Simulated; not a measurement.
Question: Name a neutral molecule of B, C, O and H with HOMO–LUMO gap (PBE/def2-TZVPP) between 5.70 and 6.00 eV and HOMO–LUMO gap (B3LYP/def2-TZVPP) between 7.70 and 8.00 eV (PBE0-D4/def2-TZVP geometry).

Answer: `BOC` (5.76 eV, 7.79 eV); `BOCC` (5.73 eV, 7.75 eV); `CCBO` (5.95 eV, 7.95 eV); `BOC(C)C` (5.73 eV, 7.74 eV); `CC(C)BO` (5.75 eV, 7.73 eV); `CCB(O)CC` (5.86 eV, 7.76 eV). Other molecules can fit too; these were computed, each in one conformer that needn't be the lowest.

B3LYP here is the variant with VWN-RPA as its local correlation; programs differ in this.

Wall-clock times of runs on species here: PBE0-D4/def2-TZVP vibrational analysis (5 runs), 28 s to 4 min each. They ran on 2 to 4 threads of Arm Neoverse V1 (where recorded). Some shared hosts; development build.
